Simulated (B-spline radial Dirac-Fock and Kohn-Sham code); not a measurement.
## Magnetic form factor of the 5f shell of Cm⁵⁺

System: the Cm⁵⁺ ion, configuration 1s2 2s2 2p6 3s2 3p6 3d10 4s2 4p6 4d10 4f14 5s2 5p6 5d10 5f5 6s2 6p6.

Method: Dirac-Fock densities. Computed with a radial B-spline solver. ⟨j_K⟩ is the integral of the 5f radial density with the spherical Bessel function j_K(4πsr), s = sin θ/λ.

Hund's rules give S = 5/2, L = 5, J = 5/2 for 5f5, so g = 0.286, and the dipole approximation is F = ⟨j0⟩ + C₂⟨j2⟩ with C₂ = (2 − g)/g = 6.000.

```
s (Å⁻¹)     ⟨j0⟩     ⟨j2⟩    ⟨j4⟩    ⟨j6⟩  F (dipole)
      0   1.0000   0.0000  0.0000  0.0000      1.0000
   0.05   0.9744   0.0102  0.0000  0.0000      1.0355
    0.1   0.9015   0.0385  0.0007  0.0000      1.1325
   0.15   0.7923   0.0788  0.0031  0.0001      1.2651
    0.2   0.6617   0.1232  0.0085  0.0004      1.4007
   0.25   0.5249   0.1640  0.0176  0.0013      1.5090
    0.3   0.3944   0.1959  0.0302  0.0031      1.5695
   0.35   0.2790   0.2157  0.0452  0.0062      1.5733
    0.4   0.1833   0.2232  0.0612  0.0108      1.5222
   0.45   0.1085   0.2195  0.0767  0.0166      1.4252
    0.5   0.0534   0.2069  0.0903  0.0235      1.2948
    0.6  -0.0082   0.1656  0.1088  0.0388      0.9853
    0.7  -0.0256   0.1173  0.1141  0.0531      0.6784
    0.8  -0.0203   0.0738  0.1083  0.0639      0.4224
    0.9  -0.0064   0.0400  0.0951  0.0699      0.2337
      1   0.0079   0.0170  0.0782  0.0712      0.1096
    1.1   0.0189   0.0032  0.0606  0.0685      0.0382
    1.2   0.0256  -0.0034  0.0443  0.0629      0.0053
    1.4   0.0282  -0.0038  0.0193  0.0472      0.0054
    1.6   0.0222   0.0025  0.0051  0.0310      0.0372
```

Radial moments of the shell: ⟨r²⟩ = 1.411, ⟨r⁴⟩ = 3.494, ⟨r⁶⟩ = 14.10 in powers of bohr.
